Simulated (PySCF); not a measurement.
Ga(H)(Cl)2(OH2) (Cl2GaH3O), SMILES O.[Cl][GaH][Cl] (of its parts, which are bonded in the computed structure), neutral, multiplicity 1. The structure is a stationary point at B3LYP-D3(BJ)/def2-SVP. The structure was generated by enumeration; whether it is a known compound was not checked.

Calculation: PySCF with B3LYP-D3(BJ)/def2-SVP.

Harmonic wavenumbers (cm⁻¹): 111, 125, 155, 269, 313, 385, 400, 539, 593, 610, 678, 1603, 2039, 3698, 3784. Rotational constants (GHz): 3.666, 1.771, 1.534; symmetry number 1.

### Question
Work out the zero-point energy and the ideal-gas rigid-rotor harmonic-oscillator thermochemistry at 298.15 K and 1 atm.

### Answer
ZPE = ½ Σ hcν = ½ × 15302 cm⁻¹ = 91.52 kJ/mol. H − E(el) = 112.40 kJ/mol. Entropy in J/(mol K): translation 172.01, rotation 116.61, vibration 65.33, total 353.96. G − E(el) = 6.87 kJ/mol. Cp = 101.34 J/(mol K). Modes under 150 cm⁻¹ make the vibrational entropy uncertain.
